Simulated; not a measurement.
Program: an electronic-structure code. Geometries: PBE0-D4/def2-TZVP. ΔE: electronic, gas phase. CCSD(T)/CBS adds triple-zeta CCSD(T) − MP2 to the extrapolated MP2 energy (def2 sets, frozen cores). This one scheme is used for every species. Functionals use def2-TZVPP. Scalar relativity is left out up to krypton. Each species was taken in one conformer, which may not be the lowest.

Reaction (hydrogenolysis of a Zn–O bond): `C[O][Zn][O][SiH3]` + H₂ → `[SiH3][O][ZnH]` + CH₃OH

```
             level  ΔE (eV)
         r2SCAN-D4    -0.07
          PBE-QIDH    -0.12
               PBE    -0.14
            revPBE    -0.15
              PBE0    -0.20
           LC-ωPBE    -0.15
SCS-MP2/def2-TZVPP    -0.03
SCS-MP2/def2-QZVPP     0.01
```

**Question.** What does CCSD(T)/CBS give? (Best estimate.)

**Answer.** The program gave: -0.02 eV. The listed levels differ from it by -0.05, -0.10, -0.12, -0.13, -0.18, -0.13, -0.01, 0.03 eV.

Largest T1 diagnostic among the species: 0.016.

In def2-TZVPP, CCSD(T) changes the Hartree–Fock value by +0.16 eV (the triples alone add +0.04 eV) and MP2 by +0.24 eV. From BLYP to BHLYP (50 % exact exchange), in def2-TZVPP and without D4, ΔE moves by −0.09 eV. The D4 term adds +0.05 eV with B3LYP and +0.03 eV with PBE0; it sums over pairs of atoms, weighted by their polarisabilities, and B3LYP, whose exchange is more repulsive, gets the larger term.

B3LYP here is the variant with VWN-RPA as its local correlation; programs differ in this.

Wall-clock times of runs on species here (2 to 11 atoms): PBE0-D4/def2-TZVPP single point (4 runs), 0.05 to 2.1 s each on 2 to 4 threads, plus one NVIDIA H100 GPU for one of the runs; CCSD(T)/def2-QZVPP single point (2 runs), 0.15 to 87 s each on 2 threads. The processor was AMD EPYC 7R13 (where recorded). Some hosts and some GPUs were shared, and the program was a development build.
